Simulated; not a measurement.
Question: Coulomb parameter of the 5f shell of the actinium ion Ac+ in the model configuration [Rn] 5f0.5 7s1.5, as a second difference U = [E(n + 0.5) + E(n - 0.5) - 2 E(n)] / (0.5)^2 with all orbitals relaxed. "Bare": the charge of the atom changes with n. "Screened": the 7s shell takes up the change at fixed total charge, which measures U(5f,5f) + U(7s,7s) - 2 U(5f,7s). All-electron calculation, scalar-relativistic Kohn-Sham, r2SCAN, spin-unpolarised, spherical densities, finite nucleus; meta-GGA in the generalised Kohn-Sham scheme; Fermi nuclear charge, rms radius 5.6697 fm. Program: a radial shooting solver on a logarithmic mesh with Libxc functionals. Estimate both.

Answer: U(bare) = 8.940 eV, U(screened by 7s) = 1.757 eV, against the Slater integral F0(5f,5f) = 12.734 eV with frozen orbitals.

Timing: 5 timed runs behind this took 0.15 to 0.23 s of wall time each (median 0.16 s), on one thread (processor not recorded).
